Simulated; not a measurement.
Results of a calculation; reference values are marked as such.
Correlation energies from several functionals, in hartree. Species: No2+ [Rn] 5f14; U51+ [Kr] 4d5; As [Ar] 3d10 4s2 4p3; H 1s1; Sc3+ [Ar]. Code: a radial shooting solver on a logarithmic mesh with Libxc functionals. Model: non-relativistic Kohn-Sham, exchange-only PBE, spin-polarised, spherical densities, point nucleus. Every spin shell is full or empty, so the densities are truly spherical. Functionals are evaluated on that one density, not self-consistently.

PW92: No2+ -10.910; U51+ -5.1689; As -2.9249; H -0.021905; Sc3+ -1.5501
VWN5: No2+ -10.953; U51+ -5.1859; As -2.9389; H -0.021864; Sc3+ -1.5574
PZ: No2+ -10.924; U51+ -5.1736; As -2.9193; H -0.022044; Sc3+ -1.5472
Wigner: No2+ -5.4567; U51+ -2.2033; As -1.6697; H 0; Sc3+ -0.95246
Chachiyo: No2+ -10.801; U51+ -5.1240; As -2.8800; H -0.021933; Sc3+ -1.5244
PBEsol: No2+ -7.3196; U51+ -2.8556; As -1.7823; H -0.0075831; Sc3+ -0.87339
LYP: No2+ -5.6075; U51+ -2.3223; As -1.5555; H 0; Sc3+ -0.80267
P86: No2+ -7.3567; U51+ -3.1309; As -1.7704; H -0.0023198; Sc3+ -0.85988
AM05: No2+ -10.339; U51+ -4.8353; As -2.6998; H -0.019126; Sc3+ -1.4120
OP (B88): No2+ -5.5370; U51+ -2.2982; As -1.4948; H 0; Sc3+ -0.78372
TPSS: No2+ -6.5768; U51+ -2.4997; As -1.5583; H 0; Sc3+ -0.75735
revTPSS: No2+ -6.6215; U51+ -2.5149; As -1.5834; H 0; Sc3+ -0.77261
r2SCAN: No2+ -6.6463; U51+ -2.5195; As -1.5790; H 0; Sc3+ -0.74471

Time and hardware: 5 timed runs behind this needed 0.15 to 0.71 s of wall time each (median 0.4 s), on one thread (processor not recorded).
